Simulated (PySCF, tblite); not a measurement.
Isomers of C4H12FSi2 (doublet state), one GFN2-xTB conformer each. Single-point energies are computed at B3LYP/pcH-1 (PySCF, gas phase, no added dispersion term), electronic only. GFN2-xTB treats the open shell by occupation alone, and not every SCF solution was tested for stability.

Question: Rank them by B3LYP/pcH-1 energy, lowest first (kcal/mol).
A. `[CH2:1][C@:2]([CH3:3])([CH2:4][F:5])[SiH2:6][SiH3:7]` (doublet state) with H–C1–C2–C3 153° and -30°, C1–C2–C4–F5 -60°, C1–C2–Si6–Si7 56°
B. `[CH3:1][C:2]([CH3:3])([CH2:4][F:5])[SiH2:6][SiH2:7]` (doublet state) with C1–C2–C4–F5 167°, C1–C2–Si6–Si7 -62°, C2–Si6–Si7–H -52° and 172°
C. `[CH3:1][C:2]([CH3:3])([CH2:4][F:5])[SiH:6][SiH3:7]` (doublet state) with C1–C2–C4–F5 168°, C1–C2–Si6–Si7 -71°

Answer: B (0.0), C (0.1), A (11.3).

Neighbours under 5.0 kcal/mol apart (CC(C)(CF)[SiH2][SiH2] and CC(C)(CF)[SiH][SiH3]) can change places with a better method, another conformer or zero-point energy. GFN2-xTB itself gives, in the same order: 0.0, 0.1, 20.4. Both levels put the same isomer lowest; measured from each level's own lowest isomer, the values differ by up to 9.1 kcal/mol ([CH2][C@](C)(CF)[SiH2][SiH3]: 20.4 against 11.3).

Q: What happens when harmonic zero-point energies from GFN2-xTB frequencies are added?

A: 
```
                      SMILES  ZPE (kcal/mol)  electronic (kcal/mol)  with ZPE (kcal/mol)
       CC(C)(CF)[SiH2][SiH2]            90.1                    0.0                  0.0
        CC(C)(CF)[SiH][SiH3]            90.3                    0.1                  0.3
[CH2][C@](C)(CF)[SiH2][SiH3]            86.3                   11.3                  7.5
```

The zero-point energies span 4.0 kcal/mol. The order is unchanged.

Wall times with 19 atoms in the input: PySCF (3 runs), 1.8 to 2.2 min each. They ran on one thread of Arm Neoverse V1 or Intel Xeon Platinum 8259CL. The hosts were shared with other jobs.
